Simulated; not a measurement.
Values are calculated unless marked as measured or tabulated.
The nobelium ion No1.75+, configuration [Rn] 5f12.25 7p2 (fractional occupations, a model configuration).

Level of theory: scalar-relativistic Kohn-Sham, PBEsol, spin-unpolarised, spherical densities, finite nucleus; Fermi nuclear charge, rms radius 5.9 fm (estimated from 0.836 A^(1/3) + 0.57 fm) (a radial shooting solver on a logarithmic mesh with Libxc functionals).

Energy parts (eV):
| part | energy |
|---|---|
| total | -994076.75 |
| kinetic | 1228284.75 |
| electron-nucleus | -2568963.60 |
| Hartree | 361896.28 |
| exchange-correlation | -15294.18 |

Orbitals (lengths in bohr, moments of r in powers of bohr):
1s: occ. 2; eigenvalue (eV) -149921.3; <r> 0.01162; <1/r> 149.8
2s: occ. 2; eigenvalue (eV) -29234.11; <r> 0.04871; <1/r> 35.38
2p: occ. 6; eigenvalue (eV) -23283.35; <r> 0.04692; <1/r> 27.62
3s: occ. 2; eigenvalue (eV) -7635.457; <r> 0.1261; <1/r> 12.88
3p: occ. 6; eigenvalue (eV) -6021.149; <r> 0.1329; <1/r> 10.75
3d: occ. 10; eigenvalue (eV) -4838.110; <r> 0.1216; <1/r> 9.831
4s: occ. 2; eigenvalue (eV) -2075.756; <r> 0.2703; <1/r> 5.650
4p: occ. 6; eigenvalue (eV) -1550.778; <r> 0.2960; <1/r> 4.813
4d: occ. 10; eigenvalue (eV) -1100.007; <r> 0.3057; <1/r> 4.337
4f: occ. 14; eigenvalue (eV) -649.9501; <r> 0.2945; <1/r> 3.996
5s: occ. 2; eigenvalue (eV) -502.4929; <r> 0.5452; <1/r> 2.631
5p: occ. 6; eigenvalue (eV) -332.6859; <r> 0.6204; <1/r> 2.221
5d: occ. 10; eigenvalue (eV) -176.4796; <r> 0.7134; <1/r> 1.872
5f: occ. 12.25; eigenvalue (eV) -34.0627; <r> 0.9852; <1/r> 1.340
6s: occ. 2; eigenvalue (eV) -90.8888; <r> 1.183; <1/r> 1.127
6p: occ. 6; eigenvalue (eV) -50.5243; <r> 1.481; <1/r> 0.8733
7p: occ. 2; eigenvalue (eV) -12.4999; <r> 3.812; <1/r> 0.3249

The highest occupied level is 7p at -12.500 eV. Summed over all electrons, <r^2> = 77.03 bohr^2, which gives a Langevin (diamagnetic) susceptibility term of -61 x 10^-6 cm^3/mol.

Run time: the run behind this took 0.2 s on one thread (processor not recorded).
